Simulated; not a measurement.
Intended: H$_{6}$BP, triplet, at the geometry of the source list (a higher spin typed on purpose: for a closed-shell molecule this is an excited state), MP2/6-31G* run with an electronic-structure code.

Here is a job for the program.
Input:
```yaml
crystal:
  periodic: [false, false, false]
  atoms:
    - {symbol: B, position_ang: [0.36690000, 0.85550000, 0.59250000]}
    - {symbol: H, position_ang: [1.48550000, 0.56600000, 0.88240000]}
    - {symbol: H, position_ang: [0.28800000, 1.78950000, -0.14270000]}
    - {symbol: H, position_ang: [-0.37050000, 0.91610000, 1.52620000]}
    - {symbol: P, position_ang: [-0.26610000, -0.62040000, -0.42970000]}
    - {symbol: H, position_ang: [0.35640000, -0.97610000, -1.61900000]}
    - {symbol: H, position_ang: [-1.56330000, -0.63340000, -0.92520000]}
    - {symbol: H, position_ang: [-0.29690000, -1.89720000, 0.11560000]}
basis:
  gaussian:
    orbitals: 6-31G*
magnetization: {spin_polarized: true, initial_magnetization: 4}
correlation: {method: mp2}
```

It wrote (shortened):

```
Functional definition: HF
498 factors; integrals over basis functions are off by at most 7.6e-4 eV
mean field evaluation 1: about -10018.2139 eV, gradient 1.2e1 eV
mean field evaluation 2: about -10018.3238 eV, gradient 1.2e1 eV
mean field evaluation 4: about -10019.8158 eV, gradient 2.1e0 eV
mean field evaluation 8: about -10019.8923 eV, gradient 4.0e-1 eV
mean field evaluation 16: about -10019.9860 eV, gradient 3.6e-1 eV
mean field evaluation 32: about -10020.0148 eV, gradient 2.0e-2 eV
mean field evaluation 64: about -10020.0041 eV, gradient 2.2e-1 eV
mean field evaluation 96: about -10020.0066 eV, gradient 1.1e-1 eV
mean field evaluation 128: about -10019.9861 eV, gradient 1.3e0 eV
mean field evaluation 160: about -10020.2836 eV, gradient 2.2e-6 eV
mean field evaluation 192: about -10020.2835 eV, gradient 7.3e-2 eV
mean field evaluation 224: about -10020.0067 eV, gradient 8.0e-2 eV
mean field evaluation 256: about -10017.2169 eV, gradient 1.3e1 eV
mean field evaluation 288: about -10020.2777 eV, gradient 2.8e-1 eV
mean field evaluation 320: about -10019.9845 eV, gradient 1.5e0 eV
mean field evaluation 352: about -10020.0138 eV, gradient 2.5e-1 eV
mean field evaluation 384: about -10020.0155 eV, gradient 1.5e-2 eV
mean field evaluation 416: about -10020.2779 eV, gradient 2.8e-1 eV
mean field evaluation 448: about -10020.0138 eV, gradient 2.6e-1 eV
mean field evaluation 480: about -10020.0156 eV, gradient 2.4e-2 eV
mean field evaluation 512: about -10019.9666 eV, gradient 2.7e-1 eV
mean field evaluation 544: about -10020.0155 eV, gradient 4.9e-3 eV
mean field -10020.28366760 eV, -368.2386327923 hartree, gradient 2.4e-6 eV, S^2 6.022338; 35 other end points of the search recorded, 0 dependent functions left out
6 core orbitals not correlated
reference -10020.28366760 eV, -368.2386327923 hartree; 9, 5 occupied and 31, 35 virtual orbitals, 498 factors
second order -4.79833372 eV of doubles, -0.00000000 eV of singles
Total energy: -10025.08200132 eV, -368.4149683039 hartree
```

Why isn't this the intended calculation, and what should change?

4 unpaired electrons were typed, another state of the same parity. The run ends without an error, but with the wrong result: -368.41497 Eh against -368.74155 Eh for the correct input (204.9 kcal/mol). Signs: <S^2> 6.02 in place of 2.02. Mend: 2.
```diff
     orbitals: 6-31G*
-magnetization: {spin_polarized: true, initial_magnetization: 4}
+magnetization: {spin_polarized: true, initial_magnetization: 2}
 correlation: {method: mp2}
```
